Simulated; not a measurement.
The numbers below are computed, except where a source is named.
Species: Dy3+. Configuration: [Kr] 4d10 4f9 5s1 5p6 6p1 (not the ground configuration). Code: a radial shooting solver on a logarithmic mesh with Libxc functionals. Model: Dirac Kohn-Sham, BLYP, spin-unpolarised, spherical densities, point nucleus; open shells fill j = l - 1/2 first.

Normalised radial functions P(r) = r R(r) (large component), r in bohr:

r           5p1/2    5p3/2
0.001198   0.0044   0.0010
0.001394   0.0052   0.0013
0.001623   0.0063   0.0018
0.001889   0.0075   0.0024
0.002182   0.0090   0.0031
0.00254    0.0109   0.0041
0.002957   0.0132   0.0055
0.003443   0.0161   0.0072
0.004008   0.0197   0.0095
0.004666   0.0242   0.0125
0.005432   0.0297   0.0164
0.006323   0.0365   0.0213
0.007361   0.0449   0.0277
0.00857    0.0550   0.0357
0.009977   0.0672   0.0457
0.01161    0.0818   0.0580
0.01341    0.0980   0.0721
0.01562    0.1175   0.0898
0.01818    0.1393   0.1102
0.02116    0.1628   0.1332
0.02464    0.1869   0.1580
0.02868    0.2096   0.1831
0.03339    0.2282   0.2061
0.03887    0.2390   0.2238
0.04525    0.2375   0.2319
0.05268    0.2187   0.2251
0.06133    0.1781   0.1984
0.0714     0.1132   0.1478
0.08312    0.0246   0.0720
0.09599   -0.0754  -0.0198
0.1117    -0.1856  -0.1285
0.1301    -0.2814  -0.2324
0.1514    -0.3385  -0.3084
0.1763    -0.3334  -0.3317
0.2053    -0.2510  -0.2827
0.2389    -0.0936  -0.1562
0.2782     0.1137   0.0317
0.3238     0.3231   0.2411
0.377      0.4744   0.4156
0.4389     0.5126   0.4973
0.5109     0.4078   0.4468
0.5948     0.1695   0.2596
0.6869    -0.1366  -0.0133
0.7997    -0.4770  -0.3435
0.931     -0.7642  -0.6475
1.084     -0.9434  -0.8647
1.262     -0.9900  -0.9593
1.469     -0.9128  -0.9274
1.71      -0.7483  -0.7950
1.991     -0.5465  -0.6075
2.318     -0.3543  -0.4130
2.698     -0.2020  -0.2477
3.141     -0.0996  -0.1292
3.656     -0.0417  -0.0576
4.223     -0.0154  -0.0227
4.916     -0.0044  -0.0069
5.723     -0.0010  -0.0017
6.662     -0.0002  -0.0003
7.756     0.0000  0.0000
9.029     0.0000  0.0000
10.51     0.0000  0.0000

5p1/2: eigenvalue -63.572 eV, 3 radial nodes at r = 0.0863, 0.257, 0.646 bohr, <r> = 1.39 bohr, 90 % of the charge inside 2.02 bohr. 5p3/2: eigenvalue -58.096 eV, 3 radial nodes at r = 0.0932, 0.272, 0.683 bohr, <r> = 1.47 bohr, 90 % of the charge inside 2.14 bohr.

Cost: the run behind this needed 0.18 s of wall time on one thread (processor not recorded).
